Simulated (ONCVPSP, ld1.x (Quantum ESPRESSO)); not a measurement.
## Pseudopotentials across the periodic table

Generated with ld1.x 7.5 (TM, RRKJ, ultrasoft, PAW), atompaw 4.2 or ONCVPSP 4.0.1. The cutoff is in Ry: for ld1.x and atompaw files where the sum of valence levels is converged to 10 mRy in a Bessel basis, for ONCV files where the hardest occupied wave has 1 mHa per electron of residual kinetic energy. The error is the largest all-electron minus pseudo excitation energy over each file’s own four to seven test configurations (ionisations up to +4, promotions, holes and added fractions of an electron), all of which were solved. The labels leave out finer settings (local radius, basis sizes, second energies), which also bear on the numbers. Spin-polarised tests are not counted. The rows are a selection from randomly drawn settings: files with unsolved tests, undetermined cutoffs or missed reference levels are left out.

A true bound ghost makes a file unfit for plane-wave use even where its test errors are small: the radial tests pick states by their node count and pass the ghost by.

| element | potential | cutoff (Ry) | largest error (meV) | bound ghosts |
| --- | --- | --- | --- | --- |
| Ca | ONCV, PBEsol, fully relativistic, rc 3.00/2.70/1.75 (spd), local smoothed, core correction yes, reference 3d1 4s1, qcut 2.6/2.9/5.2, projectors 2/3/2 | 77 | +107 | s |
| In | RRKJ, LDA (PZ), scalar-relativistic, rc 1.95/2.70 (sp), local s, core correction yes, reference 5s2 5p1 | 18 | -205 | none |
| Sb | ONCV, PBEsol, scalar-relativistic, rc 1.50/2.60/2.10 (spd), local smoothed, core correction yes, reference 5s2 5p3, qcut 4.4/3.7/4.4, projectors 2/3/1 | 80 | -219 | s |
| Hf | ONCV, PBE, scalar-relativistic, rc 1.70/1.25/2.10 (spd), local smoothed, core correction yes, reference 5s2 5p6 5d2 6s1, qcut 8.1/5.2/5, projectors 2/2/2 | 164 | +8.4 | none |
| Ta | ONCV, Wu-Cohen, scalar-relativistic, rc 2.10/1.95/2.25/1.15 (spdf), local smoothed, core correction yes, reference 4f14 5s2 5p6 5d3 6s1.5 6p0.5, qcut 5.6/5.7/5.6/16.8, projectors 2/3/2/3 | 226 | -13 | s, d |
| Ir | ONCV, PBE, scalar-relativistic, rc 1.40/1.70/1.50/1.05 (spdf), local smoothed, core correction yes, reference 4f14 5s2 5p6 5d7 6s2, qcut 6.7/6.4/7.3/17.4, projectors 2/2/2/2 | 258 | -16 | s |
| Pb | ONCV, PBE, scalar-relativistic, rc 1.25/1.70/1.80/1.85 (spdf), local smoothed, core correction no, reference 5s2 5p6 5d10 6s2 6p2, qcut 10.4/8.1/10.4/6.8, projectors 2/2/1/2 | 79 | -21 | s, f |
| Bi | TM, PBE, scalar-relativistic, rc 1.70/2.45/1.90 (spd), local s, core correction yes, reference 6s2 6p2.5 | 30 | -125 | d |
| Pa | ONCV, revPBE, non-relativistic, rc 2.45/2.75/3.75/1.30 (spdf), local f, core correction no, reference 5f2 6s2 6p6 6d1 7s1.5, qcut 3.9/5.4/4.2/7.7, projectors 2/2/2/0 | 278 | -38 | s, p |

Task: Fill in the row for Bi: ONCV, PBE, scalar-relativistic, rc 1.45/1.45/1.30 (spd), local smoothed, core correction no, reference 5s2 5p6 5d10 6s2 6p3, qcut 7.4/11.3/7.6, projectors 2/2/3.

Result: cutoff 76 Ry, largest error -21 meV, bound ghosts: none.

Timing: 10 timed runs behind this took 1.9 to 8 s of wall time each (median 4.6 s), on one thread (processor not recorded).
